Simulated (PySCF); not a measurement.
# [Fe(NCS)4]2-: what the settings change

The complex [Fe(NCS)4]2- (charge -2) contains Fe(II), shell d6. The structure is a PBE0-D3(BJ)/def2-SVP, IEF-PCM water geometry optimised for multiplicity 5; coordination tetrahedral, point group C1, metal–donor distances 2.00 Å.

```
13

Fe    0.0000    0.0000    0.0000
N     1.1296    1.1260    1.2123
C     1.7901    1.7844    1.9374
S     2.6963    2.6886    2.9296
N     1.1329   -1.1276   -1.2058
C     1.7987   -1.7902   -1.9220
S     2.7141   -2.6983   -2.9020
N    -1.1300   -1.1250    1.2130
C    -1.8020   -1.7743    1.9358
S    -2.7267   -2.6649    2.9231
N    -1.1320    1.1288   -1.2053
C    -1.7964    1.8017   -1.9133
S    -2.7090    2.7248   -2.8817
```

Method (PySCF 2.14, density fitting): CASSCF(6,5) with orbitals averaged over all microstates of the shell, strongly contracted NEVPT2 on the averaged canonical orbitals; basis x2c-TZVPall on the metal, x2c-SVPall elsewhere; spin-free X2C; IEF-PCM water; spin-orbit coupling by state interaction with the mean-field operator over all roots.

Base run: NEVPT2 ground state 5E-like, next 5E-like at 269, then 5T2-like at 4333 cm⁻¹, 10Dq(CASSCF) 4221, B(CASSCF) 1094, ζ 395 cm⁻¹, D -9.09 cm⁻¹, g 2.034 2.040 2.165, μeff(300 K) 5.15 μB.

**Question.** What happens with orbitals averaged over the highest spin alone?

**Answer.** NEVPT2 ground state 5E-like, next 5E-like at 269, then 5T2-like at 4206 cm⁻¹, 10Dq(CASSCF) 4191, B(CASSCF) 1121, ζ 402 cm⁻¹, D -9.54 cm⁻¹, g 2.036 2.043 2.174, μeff(300 K) 5.16 μB.

5E-like (269 cm⁻¹) lies within 300 cm⁻¹ of 5E-like at NEVPT2 level, inside the method's error: they are parts of one split term, whose order is undecided, and g values and low-temperature moments can hang on it. NEVPT2 lifts 5T2-like from 3679 to 4333 cm⁻¹; on the d shell alone such lifts tend to overshoot.

Time and hardware: of two timed runs behind this (inputs of 13 atoms), the shorter took 46 s of wall time and the longer 49 s, on one thread of Arm Neoverse V1. The hosts were shared with other jobs.
